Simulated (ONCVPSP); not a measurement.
**Pseudopotential generation for plutonium: ONCV, PBE, scalar-relativistic.**

```
Element                 : plutonium
Generator               : ONCVPSP 4.0.1
Type                    : optimised norm-conserving Vanderbilt (ONCV)
Functional              : PBE
Relativity              : scalar-relativistic
Frozen core             : [Xe] 4f14 5d10
Valence charge          : 16
Reference configuration : 5f6 6s2 6p6 (charge +2)
Partial waves           : 6s: rc 1.70 bohr, ncon 4, nbas 7, qcut 3.9 1/bohr, 1 projector; 6p: rc 2.90 bohr, ncon 3, nbas 6, qcut 4.8 1/bohr, 2 projectors, debl 1.6 Ha; d scattering state at 0.08 Ha: rc 2.65 bohr, ncon 3, nbas 7, qcut 4 1/bohr, 2 projectors, debl 2.5 Ha; 5f: rc 1.10 bohr, ncon 4, nbas 8, qcut 11 1/bohr, 2 projectors, debl 1.8 Ha
Local potential         : polynomial inside 1.00 bohr (lpopt 5, dvloc0 0 Ha)
Core correction         : Teter function, fcfact 4.75, rcfact 1.35
```

In the p channel the program set the typed energies aside and used -1.313, 0.050 Ha. In the d channel the program set the typed energies aside and used 0.050, 2.550 Ha.

All-electron outer shells of the reference configuration (PBE, scalar-relativistic, ld1.x):

```csv
shell,level (eV),outermost node (bohr),outermost maximum (bohr)
6p,-35.74,0.85,1.56
5f,-15.21,0.42,0.99
```

Question: Does the generator finish with these settings?

Answer: Yes, a potential is produced and its reference levels are reproduced.

Question: Estimate the cutoffs (Ha) at which the residual kinetic energy of the hardest occupied pseudo-wave falls to 1 and 0.1 mHa per electron.

Answer: 61 Ha and 191 Ha.

Question: Does the potential have ghost states?

Answer: Ghosts flagged at negative energy: s at -419.1 eV, p at -147.1 eV; GHOST(+) flagged for d at 23.1 eV. A true bound ghost makes a file unfit for plane-wave use.

Question: Which valence shell sets the plane-wave cutoff?

Answer: 5f: 61 Ha for 1 mHa per electron, against 40 Ha for 6s.

Its largest configuration-test error is +64 meV (5f5 6s2 6p6). 2 of 4 tests not solved or not reliable.

The ONCVPSP run behind this needed 6.8 s of wall time on one thread (processor not recorded).
